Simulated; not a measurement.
Ideal-gas functions of CH₄BrNOSi, SMILES `N=C[SiH](O)Br` at 500 K and 1 bar, from a frequency run at PBE0-D4/def2-TZVP.

Molar mass 154.04 g/mol, point group C1 (symmetry number 1), electronic degeneracy 1, moments of inertia 108.454, 375.913, 443.794 u Å². Harmonic wavenumbers (cm⁻¹, unscaled): 65, 109, 186, 228, 236, 385, 470, 629, 695, 758, 822, 866, 939, 1181, 1218, 1410, 1677, 2263, 3057, 3416, 3918.

Use S(trans) = R[1.5 ln M + 2.5 ln T − 1.1517]; rotational temperatures θ = 24.2544 K / I; S(rot) = R[ln(√π/σ · √(T³/θAθBθC)) + 1.5]; for each mode x = 1.438777 ν̃/T, S = R[x/(eˣ − 1) − ln(1 − e⁻ˣ)] and H = RT x/(eˣ − 1); 1 cm⁻¹ = 0.0119627 kJ/mol; R = 8.31446 J/(mol·K).

Q: By hand: the entropy, in J/(mol·K).

A: Translation 182.4. Rotation: θ = 0.2236, 0.0645, 0.0547 K, giving 124.4. Vibration, mode by mode: 22.27, 17.99, 13.61, 11.97, 11.69, 7.88, 6.41, 4.43, 3.81, 3.30, 2.86, 2.59, 2.19, 1.26, 1.16, 0.74, 0.39, 0.09, 0.01, 0.00, 0.00, in all 114.6. Electronic 0.0. Sum 421.4 J/(mol·K).

Q: By hand: H − E and G − E in kJ/mol, counted from the electronic energy.

A: Zero-point energy ½ × 24528 × 0.0119627 = 146.7; thermal vibration 28.7; translation, rotation and pV give 4 RT = 16.6. H − E = 192.0 kJ/mol, and G − E = 192.0 − 500 × 421.4/1000 = -18.7 kJ/mol.

Vibration gives 27 % of the entropy, 40.3 J/(mol·K) of it from the modes under 150 cm⁻¹: soft modes count most, and the harmonic formula is weakest for them. The sum counts one conformer and one mirror image; others add a mixing term.

Wall times of runs on this molecule (9 atoms): PBE0-D4/def2-TZVP relaxation, 37 s; PBE0-D4/def2-TZVP vibrational analysis, 2.5 min. They ran on 4 threads of Intel Xeon Platinum 8175M. The hosts were shared with other jobs. The program was a development build.
